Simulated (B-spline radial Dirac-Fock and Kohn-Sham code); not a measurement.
## EELS cross sections of the Th N1 (4s) edge

System: neutral thorium, [Rn] 6d2 7s2. Calculated with a radial B-spline solver, using the first Born approximation with generalised oscillator strengths from a Dirac-Hartree-Slater potential (longitudinal and transverse terms; continuum final states only, so no white lines or fine structure). The edge is taken at 1330.0 eV (tabulated value).

Edge shape dσ/dE in barn per eV:

| E − edge (eV) | 60 kV, 5 mrad | 60 kV, 50 mrad | 300 kV, 10 mrad |
| --- | --- | --- | --- |
| 1 | 0.0477 | 0.840 | 0.283 |
| 3 | 0.0457 | 0.818 | 0.272 |
| 6 | 0.0438 | 0.801 | 0.262 |
| 10 | 0.0424 | 0.792 | 0.254 |
| 15 | 0.0416 | 0.788 | 0.251 |
| 20 | 0.0413 | 0.786 | 0.250 |
| 30 | 0.0407 | 0.780 | 0.249 |
| 40 | 0.0397 | 0.767 | 0.245 |
| 50 | 0.0384 | 0.752 | 0.239 |
| 65 | 0.0368 | 0.734 | 0.233 |
| 80 | 0.0355 | 0.718 | 0.227 |
| 100 | 0.0337 | 0.695 | 0.219 |
| 125 | 0.0315 | 0.666 | 0.209 |
| 150 | 0.0295 | 0.640 | 0.200 |
| 200 | 0.0259 | 0.589 | 0.183 |
| 250 | 0.0229 | 0.543 | 0.168 |
| 300 | 0.0202 | 0.500 | 0.154 |

For the first setting the maximum lies 1 eV above the edge. The intensity 300 eV above the edge is 42 % of the maximum.
